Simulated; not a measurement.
Charge is removed step by step from the 7s1/2 level of Md+, starting from [Rn] 5f13 7s1. Method: Dirac Kohn-Sham, PBE, spin-unpolarised, spherical densities, point nucleus; open shells are shared between the two j in proportion to 2j + 1; computed with a radial shooting solver on a logarithmic mesh with Libxc functionals.

removed (e)  E - E(0) (eV)  eigenvalue (eV)  E minus straight line (eV)
0                    0.000           -9.698                       0.000
0.1                  1.000          -10.299                      -0.280
0.2                  2.060          -10.908                      -0.500
0.3                  3.182          -11.525                      -0.659
0.4                  4.365          -12.148                      -0.756
0.5                  5.612          -12.780                      -0.790
0.6                  6.921          -13.417                      -0.760
0.7                  8.295          -14.061                      -0.667
0.8                  9.734          -14.707                      -0.508
0.9                 11.237          -15.348                      -0.286
1                   12.803          -15.966                       0.000

Removing the whole electron costs 12.803 eV by Delta-SCF, against 9.698 eV from minus the eigenvalue at the starting occupation. Slater's transition state (half an electron removed) gives 12.780 eV. Integrating minus the eigenvalue over the occupation (Janak's theorem) gives 12.803 eV. The mean slope of the eigenvalue, de/dn, is 6.27 eV per electron. Ionisation energy of Md+ in the NIST Atomic Spectra Database: 12.4 eV (semi-empirical).

Beside tabulated values, note that spin-unpolarised runs miss the spin-polarisation part of the exchange energy of open shells.

Timing: 11 timed runs behind this took 0.3 to 0.32 s of wall time each (median 0.3 s), on one thread (processor not recorded).
